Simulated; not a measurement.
Reactions of `C#C[SiH2]CN`.

Calculated with an electronic-structure code (gas phase, PBE0-D4/def2-TZVP geometries, no zero-point term in ΔE). CCSD(T)/CBS is the MP2 limit (def2-TZVPP, def2-QZVPP) plus CCSD(T) − MP2 in def2-TZVPP, frozen cores. This one scheme is used for every species. Functionals use def2-TZVPP. B3LYP here is the variant with VWN-RPA as its local correlation; programs differ in this. def2 core potentials past Kr. For Sn outer-core shells are correlated without core-valence functions, which leaves a few kJ/mol of doubt a bond. Each species was taken in one conformer, which may not be the lowest.

| reaction | CCSD(T)/CBS(def2) (eV) |
| --- | --- |
| `C#C[SiH2]CN` + `[NH2][SnH3]` → `C#C[NH][SnH3]` + `NC[SiH3]` | 0.90 |
| `C#C[SiH2]CN` + H₂ → `NC[SiH3]` + acetylene | 0.24 |
| `C#C[SiH2]CN` → `NC1=C[SiH2]C1` | -0.87 |
| `C#C[SiH2]CN` + H₂O → `C#C[SiH2]O` + CH₃NH₂ | ? |
| `C#C[SiH2]CN` + `CBF` → `C#C[SiH2]B(C)F` + CH₃NH₂ | 0.18 |

(1) Fill in the missing values. (An estimate is asked.)

Largest T1 diagnostic: 0.014, for `C#C[NH][SnH3]`.

Answers

(1) The calculation gave: `C#C[SiH2]CN` + H₂O → `C#C[SiH2]O` + CH₃NH₂: -1.01 eV.

Wall times of runs on species here (2 to 12 atoms): PBE0-D4/def2-TZVPP single point (12 runs), 0.05 to 3.7 s each; PBE0-D4/def2-TZVP vibrational analysis (10 runs), 0.15 s to 2.9 min each. They ran on 2 to 4 threads of various AMD EPYC, Arm Neoverse and Intel Xeon processors (where recorded). Some hosts were shared, so the times are rough. The program was a development build.
